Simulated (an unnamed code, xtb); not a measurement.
# Relative energy of two structures of C3H8AlGa

Structure a is a singlet given by its coordinates and structure b is a singlet given by its coordinates. Both are isolated molecules in the gas phase, relaxed with r2SCAN-D4/def2-SVP.

a (Å):

| atom | x (Å) | y (Å) | z (Å) |
| --- | --- | --- | --- |
| C | -0.8763 | 2.7016 | -0.2313 |
| C | -1.0945 | 1.4208 | -0.9061 |
| C | -1.7104 | 0.3046 | -0.3964 |
| Al | 0.7176 | 2.1103 | 0.8465 |
| Ga | 0.2942 | -0.6447 | 0.7391 |
| H | -1.6775 | 2.9707 | 0.4774 |
| H | -0.6686 | 3.5316 | -0.9213 |
| H | -0.6142 | 1.3084 | -1.8899 |
| H | -1.8715 | -0.5697 | -1.0333 |
| H | -2.3100 | 0.3668 | 0.5203 |
| H | 0.0244 | 0.9529 | 1.8591 |
| H | 1.3548 | 0.7802 | -0.0187 |
| H | 1.8015 | 3.1002 | 1.4552 |

Close contacts (Å): C1–C2 1.46, C1–Al4 2.01, C2–C3 1.37, C3–Ga5 2.49, Al4–Ga5 2.79, C1–H6 1.10, C1–H7 1.10, C2–H8 1.10, C3–H9 1.09, C3–H10 1.10, Al4–H11 1.69, Al4–H12 1.71, Al4–H13 1.59, Ga5–H11 1.97, Ga5–H12 1.93.

b (Å):

| atom | x (Å) | y (Å) | z (Å) |
| --- | --- | --- | --- |
| C | -1.6711 | 0.6070 | 1.1394 |
| C | -1.4804 | 0.2102 | -0.2863 |
| C | -0.4170 | -0.4582 | -0.8046 |
| Al | 1.3970 | -0.7292 | 0.0335 |
| Ga | -0.1244 | -2.7374 | 0.3154 |
| H | -2.5718 | 0.1241 | 1.5600 |
| H | -1.8483 | 1.6938 | 1.2189 |
| H | -0.8120 | 0.3431 | 1.7743 |
| H | -2.3110 | 0.4982 | -0.9523 |
| H | -0.4989 | -0.6503 | -1.8876 |
| H | 1.5958 | -2.2997 | -0.5665 |
| H | 2.5661 | 0.3437 | 0.0127 |
| H | 0.8856 | -1.4710 | 1.4668 |

Close contacts (Å): C1–C2 1.49, C2–C3 1.36, C3–Al4 2.02, C3–Ga5 2.56, Al4–Ga5 2.54, C1–H6 1.11, C1–H7 1.10, C1–H8 1.10, C2–H9 1.10, C3–H10 1.10, Al4–H11 1.69, Al4–H12 1.59, Al4–H13 1.69, Ga5–H11 1.98, Ga5–H13 1.99.

Energies in hartree; the thermal terms are from r2SCAN-D4/def2-SVP harmonic frequencies (ideal gas, rigid rotor, one conformer each, 298.15 K, 1 atm) and include the zero-point energy:

|  | a | b |
| --- | --- | --- |
| E, CCSD(T)/def2-SVP | −2283.757732 | −2283.753447 |
| E, MP2/def2-SVP | −2283.679811 | −2283.673718 |
| E, MP2/def2-TZVPP | −2284.265735 | −2284.258434 |
| zero-point energy | 0.091589 | 0.090956 |
| H(298 K) − E | 0.099853 | 0.100063 |
| G(298 K) − E | 0.059809 | 0.057311 |

**Question.** Correct the CCSD(T) difference for the basis set by the MP2 change, then work out ΔE, ΔE₀, ΔH and ΔG for a → b in kcal/mol (1 Eh = 627.51 kcal/mol) and the equilibrium ratio [b]/[a].

**Answer.** 1. Differences b − a: CCSD(T) +0.004285, MP2 in the small set +0.006093, MP2 in the large set +0.007301 Eh.
2. ΔE = +0.004285 + (+0.007301 − (+0.006093)) = +0.005493 Eh = +3.45 kcal/mol.
3. ΔE₀ = ΔE + ΔZPE = +0.005493 + (−0.000633) Eh = +3.05 kcal/mol.
4. ΔH = ΔE + (+0.000210) Eh = +3.58 kcal/mol.
5. ΔG = ΔE + (−0.002498) Eh = +1.88 kcal/mol, so ΔS = (ΔH − ΔG)/T = +23.8 J/(mol K).
6. kT = 0.9442 mEh, so K = [b]/[a] = exp(−ΔG/kT) = exp(−3.17) ≈ 0.042.

Structure a is favoured at this temperature. An error of 1 kcal/mol in ΔG would change K by a factor of 5.4. Mirror images and further conformers aren't counted.

Other levels gave ΔE = +4.7 (r2SCAN-D4/def2-SVP); +1.0 (HF/def2-SVP); +3.8 (MP2/def2-SVP); +2.7 (CCSD(T)/def2-SVP) kcal/mol. The correlated steps freeze 17 core orbitals; the filled d shell of Ga is correlated, in a basis made for valence electrons. Programs: unnamed code.
